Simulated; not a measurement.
The numbers below are computed, except where a source is named.
Ionisation ladder of radium, from Ra22+ to Ra43+. Each ion is in the ground configuration listed by NIST, and IE = E(next ion) - E(this ion). Level of theory: non-relativistic Kohn-Sham, PBE, spin-polarised, spherical densities, point nucleus; open shells are filled with parallel spins first (spin-orbit coupling, left out, can overturn this in heavy ions); relativity is left out, which matters for an element this heavy (a radial shooting solver on a logarithmic mesh with Libxc functionals).

| species | configuration | E (hartree) | IE, Delta-SCF (eV) | <r> HOMO (bohr) | IE, NIST (eV) | kind | error (eV) |
|---|---|---|---|---|---|---|---|
| Ra22+ | [Kr] 4d10 4f14 5s2 5p4 | -22916.5656 | 601.22 | 0.776 | 630 | theory | -28.8 |
| Ra23+ | [Kr] 4d10 4f14 5s2 5p3 | -22894.4711 | 636.20 | 0.770 | 660 | theory | -23.8 |
| Ra24+ | [Kr] 4d10 4f14 5s2 5p2 | -22871.0913 | 664.87 | 0.764 | 740 | theory | -75.1 |
| Ra25+ | [Kr] 4d10 4f14 5s2 5p1 | -22846.6578 | 693.50 | 0.758 | 770 | theory | -76.5 |
| Ra26+ | [Kr] 4d10 4f14 5s2 | -22821.1719 | 772.33 | 0.734 | 860 | theory | -87.7 |
| Ra27+ | [Kr] 4d10 4f14 5s1 | -22792.7893 | 804.77 | 0.729 | 900 | theory | -95.2 |
| Ra28+ | [Kr] 4d10 4f14 | -22763.2144 | 1042.1 | 0.365 | 970 | theory | +72.1 |
| Ra29+ | [Kr] 4d10 4f13 | -22724.9162 | 1099.7 | 0.361 | 1040 | theory | +59.7 |
| Ra30+ | [Kr] 4d10 4f12 | -22684.5026 | 1158.3 | 0.357 | 1110 | theory | +48.3 |
| Ra31+ | [Kr] 4d10 4f11 | -22641.9360 | 1217.9 | 0.353 | 1180 | theory | +37.9 |
| Ra32+ | [Kr] 4d10 4f10 | -22597.1798 | 1278.4 | 0.349 | 1250 | theory | +28.4 |
| Ra33+ | [Kr] 4d10 4f9 | -22550.1984 | 1339.9 | 0.345 | 1320 | theory | +19.9 |
| Ra34+ | [Kr] 4d10 4f8 | -22500.9571 | 1402.3 | 0.341 | 1390 | theory | +12.3 |
| Ra35+ | [Kr] 4d10 4f7 | -22449.4225 | 1481.4 | 0.336 | 1460 | theory | +21.4 |
| Ra36+ | [Kr] 4d10 4f6 | -22394.9819 | 1546.7 | 0.333 | 1530 | theory | +16.7 |
| Ra37+ | [Kr] 4d10 4f5 | -22338.1406 | 1613.0 | 0.330 | 1610 | theory | +3.0 |
| Ra38+ | [Kr] 4d10 4f4 | -22278.8640 | 1680.2 | 0.327 | 1680 | theory | +0.2 |
| Ra39+ | [Kr] 4d10 4f3 | -22217.1183 | 1748.3 | 0.323 | 1750 | theory | -1.7 |
| Ra40+ | [Kr] 4d10 4f2 | -22152.8704 | 1817.2 | 0.320 | 1820 | theory | -2.8 |
| Ra41+ | [Kr] 4d10 4f1 | -22086.0883 | 1887.0 | 0.317 | 1880 | theory | +7.0 |
| Ra42+ | [Kr] 4d10 | -22016.7408 | 2220.0 | 0.344 | 2208 | theory | +12.0 |
| Ra43+ | [Kr] 4d9 | -21935.1561 | 2285.0 | 0.342 | 2271 | theory | +14.0 |

Reference values: NIST Atomic Spectra Database (exp. = measured, semi-emp. = semi-empirical, theory = theoretical value adopted there). The ionisation energy per charge of the ion left behind rises most, in proportion, at Ra28+ ([Kr] 4d10 4f14), from 28.742 to 35.936 eV. Relativity is left out here, which matters for elements this heavy. Open shells are spherical and high-spin; term and fine-structure splittings are not resolved.

Cost: 23 timed runs behind this needed 0.14 to 0.19 s of wall time each (median 0.16 s), on one thread (processor not recorded).
